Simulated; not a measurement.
Vertical ionisation energy (eV) of eight silicon and germanium compounds: PBE beside CAM-B3LYP, computed with an electronic-structure code for isolated molecules in the bases named; differences from unrounded values. The eight are the first of their class met in an unordered collection, after screening for sound electronic states; none was chosen by its value. Functionals give these values as differences of separate SCF runs (ΔSCF), EOM-CCSD as a root; each molecule has one DFT geometry for both levels.

```tsv
molecule	basis	CAM-B3LYP
CH₆GeOSi, SMILES [SiH3][Ge][O]C (connectivity only; charge and spin as stated), neutral, multiplicity 1	def2-SVPD	8.34
C3H8O2Si, SMILES O=C(C[SiH2]O)C	def2-SVPD	10.02
C2H8OSi3, SMILES O[Si@H]1C=C[Si@@H]1[SiH3]	def2-SVPD	9.13
CH₇FO₂Si₂, SMILES O[Si](O)(F)C[SiH3]	def2-SVPD	11.12
C₃H₉FSi₂, SMILES F[SiH2]C1([SiH3])CC1	def2-SVPD	10.55
CH7F2NSi2, SMILES NC([SiH2]F)[SiH2]F	def2-SVPD	9.39
CH8ClFSi3, SMILES C[Si@H](Cl)[Si@@H](F)[SiH3]	def2-SVPD	9.74
CH10FNSi3, SMILES C[Si@H](N[SiH3])[SiH2]F	def2-SVPD	9.20
```

Task: Estimate the PBE values and say how PBE differs from CAM-B3LYP over the set. (An estimate is asked for; the answer gives what the named calculation found.)

Result: 
```csv
molecule,PBE,difference
"CH₆GeOSi, SMILES [SiH3][Ge][O]C (connectivity only; charge and spin as stated), neutral, multiplicity 1",8.17,-0.17
"C3H8O2Si, SMILES O=C(C[SiH2]O)C",9.37,-0.64
"C2H8OSi3, SMILES O[Si@H]1C=C[Si@@H]1[SiH3]",8.71,-0.41
"CH₇FO₂Si₂, SMILES O[Si](O)(F)C[SiH3]",10.26,-0.86
"C₃H₉FSi₂, SMILES F[SiH2]C1([SiH3])CC1",10.01,-0.54
"CH7F2NSi2, SMILES NC([SiH2]F)[SiH2]F",9.01,-0.38
"CH8ClFSi3, SMILES C[Si@H](Cl)[Si@@H](F)[SiH3]",9.21,-0.53
"CH10FNSi3, SMILES C[Si@H](N[SiH3])[SiH2]F",8.62,-0.58
```
PBE lies below CAM-B3LYP in 8 and above it in 0 of the eight; the mean signed difference is -0.51 and the largest -0.86 eV.
